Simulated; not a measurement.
The numbers below are computed, except where a source is named.
Neutral sulfur, configuration [Ne] 3s2 3p3 4s1 (not the ground configuration).

Level of theory: scalar-relativistic Kohn-Sham, XLYP, spin-polarised, spherical densities, finite nucleus; open shells are filled with parallel spins first; Fermi nuclear charge, rms radius 3.2611 fm (a radial shooting solver on a logarithmic mesh with Libxc functionals).

Energy parts (hartree):
part                      energy
total                 -399.14946
kinetic                400.73957
electron-nucleus      -948.40677
Hartree                174.18342
exchange-correlation   -25.66569

Orbitals (lengths in bohr, moments of r in powers of bohr):
| orbital | occ. | eigenvalue (hartree) | <r^2> | <r> | <r^4> |
|---|---|---|---|---|---|
| 1s up | 1 | -88.72833 | 0.01263 | 0.09686 | 0.0004121 |
| 1s down | 1 | -88.71110 | 0.01262 | 0.09685 | 0.0004118 |
| 2s up | 1 | -8.00120 | 0.2735 | 0.4793 | 0.1362 |
| 2s down | 1 | -7.98528 | 0.2733 | 0.4792 | 0.1355 |
| 2p up | 3 | -5.98277 | 0.2450 | 0.4424 | 0.1301 |
| 2p down | 3 | -5.96059 | 0.2447 | 0.4424 | 0.1291 |
| 3s up | 1 | -0.85240 | 3.079 | 1.632 | 15.65 |
| 3s down | 1 | -0.74409 | 3.200 | 1.658 | 17.44 |
| 3p up | 3 | -0.45340 | 4.259 | 1.897 | 32.92 |
| 4s up | 1 | -0.07649 | 36.43 | 5.630 | 2177 |

The highest occupied level is 4s up at -2.082 eV. The spin density at the nucleus is 0.8045 e/bohr^3 (1s -0.3010, 2s 0.1893, 3s 0.0545, 4s 0.8618). Summed over all electrons, <r^2> = 57.53 bohr^2, which gives a Langevin (diamagnetic) susceptibility term of -45.6 x 10^-6 cm^3/mol.

Empty levels of this run are not shown, since the potential may be unsettled where no density lies.

The run behind this took 0.2 s on one thread (processor not recorded).
